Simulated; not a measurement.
Ligand exchange: C3H10BN + C4H11N → C2H9BN2 + C5H12

Species: C3H10BN `CBN(C)C`, singlet; C4H11N (tert-butylamine) `CC(C)(C)N`, singlet; C2H9BN2 `CN(C)BN`, singlet; C5H12 (neopentane) `CC(C)(C)C`, singlet. The partners trade CH3 for NH2: B–CH3 and C–NH2 bonds give way to B–NH2 and C–CH3.

Shapes, held fixed at every level: PBE0-D4/def2-TZVP. Flexible molecules stand in one conformer, not always the lowest. Programs: an electronic-structure code. Electronic energies: no zero-point or thermal term.

| level | kind | ΔE (kJ/mol) | less CCSD(T)/CBS estimate |
| --- | --- | --- | --- |
| HF/def2-TZVPP | Hartree–Fock | -114.0 | -5.9 |
| PBE-D4/def2-TZVPP | GGA | -105.5 | +2.6 |
| r2SCAN-D4/def2-TZVPP | meta-GGA | -109.3 | -1.2 |
| r2SCAN0-D4/def2-TZVPP | global hybrid | -111.5 | -3.4 |
| wB97X-V/def2-TZVPP | range-separated hybrid | -108.0 | +0.1 |
| B2PLYP/def2-TZVPP | double hybrid | -110.6 | -2.5 |
| CCSD(T)/CBS estimate | coupled cluster or CI | -108.1 | 0.0 |

The highest level, CCSD(T)/CBS estimate, gives ΔE = -108.1 kJ/mol; the levels span -114.0 to -105.5. The column of differences is taken from that level and isn't an error. No measured value is set beside it here. The CBS estimate extrapolates MP2 from def2-TZVPP and def2-QZVPP and adds CCSD(T) − MP2 in the triple-zeta set, cores frozen.

Timing: 27 of the runs behind this (inputs of 14 to 17 atoms) needed 2.8 s to 10 min of wall time each (median 13 s), on 2 to 4 threads of AMD EPYC 7R13 (where recorded), plus one NVIDIA H100 GPU for 8 of the runs. Some hosts and some GPUs were shared with other jobs. The program was a development build.
